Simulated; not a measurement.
Results of a calculation; reference values are marked as such.
Ionisation of the seaborgium ion Sg3+, [Rn] 5f14 6d3, to Sg4+, [Rn] 5f14 6d2, under several functionals. Scalar-relativistic Kohn-Sham, spin-polarised, spherical densities, finite nucleus; open shells are filled with parallel spins first (spin-orbit coupling, left out, can overturn this in heavy ions); a radial shooting solver on a logarithmic mesh with Libxc functionals.

functional	E(Sg3+) (hartree)	Exc (hartree)	IE (eV)	-e(HOMO) (eV)	<r> HOMO (bohr)	IE error (eV)
LDA (Slater exchange, VWN5 correlation)	-40433.4702	-594.5754	35.675	30.283	1.970	+0.175
XLYP	-40455.8276	-616.5974	35.237	29.835	1.978	-0.263
BLYP	-40454.0753	-614.8672	35.221	29.819	1.977	-0.279
LDA (Slater exchange, Perdew-Zunger correlation)	-40433.4405	-594.5454	35.631	30.240	1.971	+0.131
HCTH/407	-40471.3455	-632.9317	35.643	30.283	1.939	+0.143
PW91	-40455.3739	-616.1962	35.485	30.118	1.971	-0.015
PBE	-40452.5731	-613.4329	35.400	30.037	1.971	-0.100
exchange-only PBE	-40445.8028	-606.5829	34.497	29.180	1.997	-1.003
TASK exchange with Perdew-Wang LDA correlation	-40455.7193	-608.7149	35.196	29.988	1.920	-0.304
MS2 meta-GGA	-40452.1480	-610.7654	35.439	30.077	1.967	-0.061

NIST Atomic Spectra Database: 35.5 eV (semi-empirical). Closest: PW91. The Delta-SCF values span 1.18 eV, the total energies 37.90 hartree. The highest occupied level is 6d. Open shells are spherical and high-spin; term and fine-structure splittings are not resolved. Spin-orbit splitting is averaged out at the scalar-relativistic level.

Cost: 20 timed runs behind this needed 0.25 to 0.33 s of wall time each (median 0.28 s), on one thread (processor not recorded).
